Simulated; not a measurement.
A set of 12 reactions (ligand exchange), with CCSD(T)/CBS values in kJ/mol:

```tsv
reaction	ΔE
`C#CBP` + CH₃SH → `CSP` + `BC#C`	21.4
`[CH3][SnH3]` + `OBO` → `OB[O][SnH3]` + CH₄	-53.8
`NB(F)[O][GeH3]` + `C=C[SiH2]S` → `C=C[SiH2][S][GeH3]` + `NB(O)F`	-17.5
`N[SiH2]S[SiH3]` + `[NH2][GeH2][OH]` → `N[SiH2][O][GeH2][NH2]` + `[SiH3]S`	-59.6
`O=[C]([SiH3])[SnH3]` + `CBN[SiH3]` → `CBN([SiH3])[SiH3]` + `O=[CH][SnH3]`	-51.2
`[NH2][Sb]([SiH3])[InH2]` + `C=N` → `C=[N][InH2]` + `[NH2][SbH][SiH3]`	105.1
`[Cl][GaH][GeH3]` + `[NH2][GeH2][F]` → `[F][GeH2][NH][GeH3]` + `[Cl][GaH2]`	34.1
`[BH2][Ga]([OH])[F]` + `NCS` → `BSCN` + `[OH][GaH][F]`	-105.4
`C[BH][GaH2]` + `N[SiH](O)F` → `CBO[SiH](N)F` + `[GaH3]`	-150.1
`[OH][Al]([F])[F]` + H₂Se → `[F][Al]([F])[SeH]` + H₂O	11.4
`FCOB[SiH2]S` + H₂S → `S[SiH2]S` + `BOCF`	-81.7
`[AlH2][Br]` + `NC(O)=S` → `NC(=S)[O][AlH2]` + HBr	60.0
```

Computed with an electronic-structure code on PBE0-D4/def2-TZVP structures; ΔE is electronic, products minus reactants. CBS: MP2 limit from def2 TZ/QZ plus the TZ coupled-cluster correction, frozen cores. This one scheme is used for every species. DFT in def2-TZVPP. B3LYP here is the variant with VWN-RPA as its local correlation; programs differ in this. Elements past krypton have def2 core potentials. For Br, Ga, Ge, In, Sb, Se, Sn outer-core shells are correlated without core-valence functions, which leaves a few kJ/mol of doubt a bond. Scalar relativity is left out up to krypton. Each species was taken in one conformer, which may not be the lowest.

Question: Give the mean, mean absolute and largest difference (level minus CCSD(T)/CBS, kJ/mol) for: PBE-D4, PBE0-D4, B3LYP-D4, PBE, r2SCAN, PBE0, B3LYP, HF/def2-TZVPP, MP2/def2-TZVPP, SCS-MP2/def2-TZVPP, CCSD/def2-TZVPP, HF/def2-QZVPP, MP2/def2-QZVPP, HF/CBS(def2). (Best estimate.)

Answer: the program gave:
| level | mean | mean absolute | largest |
| --- | --- | --- | --- |
| PBE-D4 | 3.7 | 8.0 | 15.6 |
| PBE0-D4 | 2.2 | 5.8 | 9.8 |
| B3LYP-D4 | -1.4 | 5.4 | -13.8 |
| PBE | 5.3 | 8.6 | 18.4 |
| r2SCAN | 0.7 | 4.8 | -11.0 |
| PBE0 | 3.6 | 6.3 | 11.3 |
| B3LYP | 1.0 | 6.7 | -21.8 |
| HF/def2-TZVPP | -5.3 | 13.7 | -33.2 |
| MP2/def2-TZVPP | -2.7 | 4.4 | -10.5 |
| SCS-MP2/def2-TZVPP | -3.5 | 6.5 | -13.9 |
| CCSD/def2-TZVPP | -0.8 | 5.6 | -14.5 |
| HF/def2-QZVPP | -6.2 | 14.3 | -34.3 |
| MP2/def2-QZVPP | -2.4 | 3.8 | -9.2 |
| HF/CBS(def2) | -6.3 | 14.4 | -34.4 |

The largest T1 diagnostic in the set is 0.017, for `C#CBP` (customary mark 0.02).

CCSD(T)/CBS is a level of theory with its own doubt, and the functionals carry their triple-zeta basis error, so these figures describe this set and don't rank the functionals.

Wall-clock times of runs on species here (2 to 15 atoms): PBE-D4/def2-TZVPP single point (48 runs), 0.2 to 12 s each on 2 to 4 threads, plus one NVIDIA H100 GPU for 6 of the runs; B3LYP-D4/def2-TZVPP single point (48 runs), 0.25 to 12 s each on 2 to 4 threads, plus one NVIDIA H100 GPU for 6 of the runs; CCSD(T)/def2-TZVPP single point (48 runs), 0.3 s to 7.4 min each on 2 to 4 threads, plus one NVIDIA H100 GPU for 11 of the runs; PBE0-D4/def2-TZVP vibrational analysis (38 runs), 0.8 s to 4.4 min each on 2 to 4 threads, plus one NVIDIA H100 GPU for 4 of the runs. They ran on various AMD EPYC, Arm Neoverse and Intel Xeon processors (where recorded). Some hosts and some GPUs were shared, and the program was a development build.
